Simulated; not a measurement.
Db I, configuration [Rn] 5f14 6d3 7s1.5 7p0.5 (fractional occupations, a model configuration). Calculated with a radial shooting solver on a logarithmic mesh with Libxc functionals: scalar-relativistic Kohn-Sham, r2SCAN, spin-unpolarised, spherical densities, finite nucleus; meta-GGA in the generalised Kohn-Sham scheme; Fermi nuclear charge, rms radius 5.96 fm (estimated from 0.836 A^(1/3) + 0.57 fm).

Normalised radial functions P(r) = r R(r), r in bohr:

```
   r/bohr * 6s, o 6d (the largest magnitude, 0.994, reaches the edge; | marks zero, & curves that meet)
 0.001296                             o  *
 0.002129                             o   *
 0.003524                             o    *
 0.005787                             o   *
 0.009579                             o *
  0.01573                          *  o
  0.02583                       *     |o
  0.04276                          *  |  o
  0.07021                             |   o  *
   0.1162                             |o  *
   0.1909                 *      o    |
   0.3159                            o|      *
   0.5188                             |       o  *
    0.852  *                         o|
     1.41       *    o                |
    2.316            o            *   |
    3.834                    o        *
    6.295                          o  *
    10.42                             &
    17.11                             &
```

6s: eigenvalue -86.448 eV, 5 radial nodes at r = 0.0118, 0.0505, 0.131, 0.285, 0.603 bohr, <r> = 1.11 bohr, 90 % of the charge inside 1.58 bohr. 6d: eigenvalue -3.685 eV, 3 radial nodes at r = 0.129, 0.335, 0.819 bohr, <r> = 2.49 bohr, 90 % of the charge inside 4.00 bohr.

The calculation behind this took 0.17 s of wall time on one thread (processor not recorded).
